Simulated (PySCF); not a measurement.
Molecule: Propargyl Bromide, C3H3Br.

Numbering as in the mapped SMILES `[CH:1]#[C:2][CH2:3][Br:4]`; H(Xn) means a hydrogen on atom n.

Geometry PBE0-D3(BJ)/def2-SVP throughout; GIAO in PySCF 2.14.0 with density-fitted response routines, gas phase, one conformer, non-relativistic; equivalent atoms averaged; basis pcSseg-2.

Question: How do the absolute shieldings σ depend on the functional? (ppm; last column core-seconds on shared hosts with different chips, so compare them loosely)

Answer: 
| functional | kind | C1 | C2 | C3 | Br4 | H(C3) | H(C1) | core-s |
| --- | --- | --- | --- | --- | --- | --- | --- | --- |
| HF | Hartree–Fock | 106.4 | 111.3 | 168.9 | 2354.4 | 27.97 | 28.84 | 15 |
| LDA | LDA | 92.7 | 88.2 | 150.2 | 2071.4 | 26.63 | 28.58 | 18 |
| PBE | GGA | 98.1 | 93.0 | 149.2 | 2085.3 | 27.06 | 28.95 | 22 |
| BLYP | GGA | 96.6 | 89.6 | 144.3 | 2028.4 | 27.23 | 29.12 | 20 |
| BP86 | GGA | 98.1 | 93.4 | 148.5 | 2080.5 | 27.12 | 28.97 | 20 |
| OPBE | GGA | 104.7 | 101.4 | 153.3 | 2145.1 | 27.08 | 28.98 | 19 |
| KT2 | GGA | 107.2 | 102.5 | 152.9 | 2120.1 | 26.92 | 28.67 | 20 |
| KT3 | GGA | 108.5 | 103.6 | 151.0 | 2110.1 | 27.13 | 28.92 | 20 |
| B97-D | GGA | 102.0 | 96.9 | 147.4 | 2064.7 | 27.24 | 29.09 | 20 |
| B3LYP | global hybrid | 98.2 | 94.0 | 150.2 | 2106.5 | 27.38 | 29.06 | 24 |
| PBE0 | global hybrid | 100.3 | 98.3 | 155.9 | 2175.1 | 27.29 | 28.93 | 15 |
| mPW1PW91 | global hybrid | 99.9 | 98.1 | 154.9 | 2168.1 | 27.35 | 28.97 | 15 |
| WP04 | global hybrid | 94.7 | 93.6 | 139.2 | 2014.7 | 27.73 | 29.37 | 16 |
| B97-2 | global hybrid | 102.6 | 100.3 | 154.2 | 2155.2 | 27.38 | 29.03 | 15 |
| BHandHLYP | global hybrid | 100.8 | 100.3 | 157.8 | 2204.2 | 27.58 | 28.96 | 14 |
| CAM-B3LYP | range-separated hybrid | 98.7 | 95.7 | 156.4 | 2140.6 | 27.52 | 28.97 | 20 |
| wB97X-D | range-separated hybrid | 100.5 | 98.5 | 158.1 | 2165.6 | 27.61 | 29.00 | 20 |
| LC-wPBE | range-separated hybrid | 99.4 | 99.2 | 164.6 | 2208.9 | 27.78 | 29.02 | 25 |

Question: Which nucleus moves most, in ppm?

Answer: Br4 (bromine bonded to C): from 2014.7 ppm with WP04 to 2354.4 ppm with HF. The smallest spread is 0.79 ppm, at H(C1). Proton shifts span only some 12 ppm, so a few tenths of a ppm matter as much there as several ppm in carbon.

Relativistic effects, spin–orbit coupling among them, are left out; they matter for Br and for the light atoms bonded to it.

Hardware for the timed runs behind this: one thread of Arm Neoverse N1 (where recorded). Some machines were shared with other jobs.
